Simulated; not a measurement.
The numbers below are computed, except where a source is named.
Ionisation of the nobelium ion No+, [Rn] 5f14 7s1, to [Rn] 5f14 as the strength of local exchange is varied. Level of theory: Dirac Kohn-Sham, Slater X-alpha exchange (alpha = 2/3 is LDA exchange), no correlation, spin-unpolarised, spherical densities, point nucleus (a radial shooting solver on a logarithmic mesh with Libxc functionals).

| alpha | E(No+) (hartree) | exchange (hartree) | IE (eV) | -e of the level emptied (eV) | <r> of it (bohr) |
|---|---|---|---|---|---|
| 0.667 | -36783.0827 | -555.0706 | 12.273 | 9.176 (7s1/2) | 3.434 |
| 0.677 | -36791.4057 | -563.5298 | 12.331 | 9.234 (7s1/2) | 3.427 |
| 0.687 | -36799.7306 | -571.9931 | 12.390 | 9.292 (7s1/2) | 3.419 |
| 0.762 | -36862.2323 | -635.5961 | 12.832 | 9.733 (7s1/2) | 3.363 |
| 0.78 | -36877.2496 | -650.8944 | 12.940 | 9.841 (7s1/2) | 3.350 |
| 0.796 | -36890.6039 | -664.5038 | 13.036 | 9.937 (7s1/2) | 3.338 |
| 0.887 | -36966.6548 | -742.1027 | 13.589 | 10.495 (7s1/2) | 3.273 |
| 0.916 | -36990.9259 | -766.9018 | 13.769 | 10.676 (7s1/2) | 3.253 |

NIST Atomic Spectra Database: 12.93 +/- 0.04 eV (theoretical). The Delta-SCF value meets it near alpha = 0.78. Spin polarisation and multiplet splitting are left out, so open shells lie too high by an amount that depends on their filling.

Beside tabulated values, note that spin-unpolarised runs miss the spin-polarisation part of the exchange energy of open shells.

Cost: 16 timed runs behind this took 0.27 to 0.29 s of wall time each (median 0.29 s), on one thread (processor not recorded).
